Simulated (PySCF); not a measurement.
Input for PySCF:
```python
from pyscf import gto, scf

mol = gto.M(
    atom='''
Br    0.019742    0.000418   -1.086754
Br   -0.005751    0.005734    1.127958
''',
    basis='def2-svp',
    charge=0,
    spin=0,
    verbose=3,
)

mf = scf.RHF(mol)
mf.kernel()
g = mf.nuc_grad_method()
grad = g.kernel()
```

### Question
Estimate the total energy that HF/def2-SVP, gradient run with PySCF returns for this input.

### Answer
-5144.182553 Ha

### Question
What is the computed nuclear repulsion energy (HF/def2-SVP, gradient)?

### Answer
292.6779 Eh

### Question
What is the computed HOMO energy (HF/def2-SVP, gradient)?

### Answer
-10.86 eV
